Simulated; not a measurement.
All-electron atom: the selenium ion Se29+ in [He] 2s2 2p1. Calculated with a radial shooting solver on a logarithmic mesh with Libxc functionals: scalar-relativistic Kohn-Sham, LDA (Slater exchange, VWN5 correlation), spin-polarised, spherical densities, finite nucleus; open shells are filled with parallel spins first; Fermi nuclear charge, rms radius 4.14 fm.

Normalised radial functions P(r) = r R(r), r in bohr:

```
   r/bohr * 2s up (the largest magnitude, 2.47, reaches the edge; | marks zero)
 0.002624                             |   *
   0.0035                             |    *
 0.004668                             |     *
 0.006225                             |       *
 0.008303                             |        *
  0.01107                             |          *
  0.01477                             |            *
   0.0197                             |             *
  0.02628                             |             *
  0.03477                             |          *
  0.04637                             |     *
  0.06185                           * |
  0.08249                 *           |
     0.11       *                     |
   0.1467  *                          |
   0.1957    *                        |
    0.261            *                |
   0.3482                     *       |
   0.4643                           * |
   0.6193                             *
```

2s up: eigenvalue -3323.6 eV, 1 radial node at r = 0.0584 bohr, <r> = 0.183 bohr, 90 % of the charge inside 0.279 bohr.

Cost: the calculation behind this took 0.06 s (wall time) on one thread (processor not recorded).
